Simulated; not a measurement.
Reactions of CH$_{8}$N$_{2}$SSi (`NC(N)([SiH3])S`).

Calculated with an electronic-structure code (gas phase, PBE0-D4/def2-TZVP geometries, no zero-point term in ΔE). CCSD(T)/CBS adds triple-zeta CCSD(T) − MP2 to the extrapolated MP2 energy (def2 sets, frozen cores). This one scheme is used for every species. Double bonds are as drawn, so ΔE can hold a change between cis and trans. DFT in def2-TZVPP. B3LYP here is the variant with VWN-RPA as its local correlation; programs differ in this. Each species was taken in one conformer, which may not be the lowest.

```csv
reaction,PBE-D4 (kJ/mol),ωB97X-V (kJ/mol),B3LYP-D4 (kJ/mol),CCSD(T)/CBS(def2) (kJ/mol)
`NC(N)([SiH3])S` + `[NH2][AlH2]` → `[AlH2][NH][SiH3]` + `NC(N)S`,-61,-76,-71,-74
`NC(N)([SiH3])S` + CH₃OH → `CO[SiH3]` + `NC(N)S`,-93,-112,-109,-109
`NC(N)([SiH3])S` + `O[Si](F)(Cl)O[SiH3]` → `F[Si](Cl)(O[SiH3])O[SiH3]` + `NC(N)S`,-109,-130,-130,-130
`NC(N)([SiH3])S` + `OCO` → `OCO[SiH3]` + `NC(N)S`,-80,-99,-96,-96
`NC(N)([SiH3])S` + `C/C=N/C` → `C/N=C(\C)[SiH3]` + `NC(N)S`,8,2,7,3
```

Largest T1 diagnostic: 0.012, for `C/N=C(\C)[SiH3]`.

Wall times of runs on species here: PBE0-D4/def2-TZVP vibrational analysis (7 runs), 29 s to 2.5 min each. They ran on 2 threads of Arm Neoverse V1 (where recorded). Some shared hosts; development build.
